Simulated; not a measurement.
Results of a calculation; reference values are marked as such.
Correlation energies from several functionals, in hartree. Species: Bi [Hg] 6p3; Fr [Rn] 7s1; Al3+ [Ne]; Kr [Kr]; C5+ 1s1. Level of theory: non-relativistic Kohn-Sham, PBE, spin-polarised, spherical densities, point nucleus (a radial shooting solver on a logarithmic mesh with Libxc functionals). Every spin shell is full or empty, so the densities are truly spherical. Functionals are evaluated on that one density, not self-consistently.

| functional | Bi | Fr | Al3+ | Kr | C5+ |
|---|---|---|---|---|---|
| PW92 | -8.6277 | -9.0781 | -0.84882 | -3.2686 | -0.042930 |
| Wigner | -4.4164 | -4.6666 | -0.53211 | -1.9084 | 0 |
| LYP | -4.4765 | -4.7038 | -0.42118 | -1.7493 | 0 |
| PW91 | -5.4605 | -5.7561 | -0.42355 | -1.9113 | -0.0085345 |
| OP (B88) | -4.3855 | -4.6133 | -0.42416 | -1.6891 | 0 |
| revTPSS | -5.1309 | -5.4103 | -0.39520 | -1.7946 | 0 |
| SCAN | -5.1222 | -5.3982 | -0.37217 | -1.7592 | 0 |
| B95 | -6.3091 | -6.6749 | -0.45319 | -2.1117 | 0 |

Timing: 5 timed runs behind this took 0.07 to 0.35 s of wall time each (median 0.21 s), on one thread (processor not recorded).
